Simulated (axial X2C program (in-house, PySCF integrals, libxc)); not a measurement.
# AtO: from Re and ωe to a spectrum

A bond curve at the PBE level, 2c, was computed with an axial X2C code built on PySCF integrals (basis At dyall-cv3z [12s14p10d5f1g], O dyall-av3z [7s6p3d2f] (cores contracted in-house)) for the state Ω = 3/2 (⟨Sz⟩ = 0.52, ⟨Lz⟩ = 0.98 at PBE). Its fit gives Re = 1.9970 Å, ωe = 613.2 cm⁻¹, ωexe = 3.28 cm⁻¹ and αe = 1.953e-03 cm⁻¹; the masses are 209.9871 and 15.9949 u. Two-component means X2C with spin–orbit coupling and atomic mean-field Coulomb and Gaunt terms.

(1) Find the reduced mass, Be and the force constant.

(2) Estimate the centrifugal constant by the Kratzer relation.

(3) Estimate De from a Morse curve and compare with the computed well depth of 2.832 eV to At + O.

(4) Where do the fundamental and the first overtone lie?

(5) A Morse curve ties αe to the other constants (Pekeris). How well does that hold?

The state is a single determinant with fixed occupations, the lowest that a limited PBE0 search found. Dissociation energies refer to the lowest single-determinant-based atoms at the same level and basis. Density functionals use the spin component along the axis (collinear). In 2c an atomic determinant is not the ground J level, so De misses part of the atomic spin–orbit lowering. This holds for PBE. Without a current term, density functionals place determinants with orbital angular momentum somewhat too high.

Results:

(1) From the PBE values: μ = 14.8628 u. Be = 16.8576/(μ Re²) = 0.2844 cm⁻¹. k = 5.8918×10⁻⁷ μ ωe² = 3.29 mdyn/Å.

(2) D = 4Be³/ωe² = 2.45e-07 cm⁻¹.

(3) De(Morse) = ωe²/(4ωexe) = 3.553 eV against 2.832 eV computed, a ratio of 1.25. The extrapolation overshoots: the well softens faster than a Morse curve, or the lowest atomic limit lies below the one to which the curve heads.

(4) ν(1←0) = ωe − 2ωexe = 606.6 cm⁻¹; ν(2←0) = 2ωe − 6ωexe = 1206.7 cm⁻¹.

(5) αe(Morse) = 6Be²/ωe × (√(ωexe/Be) − 1) = 1.896e-03 cm⁻¹; the PBE curve gives 1.953e-03 cm⁻¹, a ratio of 0.97.

The run behind this (2 atoms in its input) took 5.8 s on 2 threads (processor not recorded).
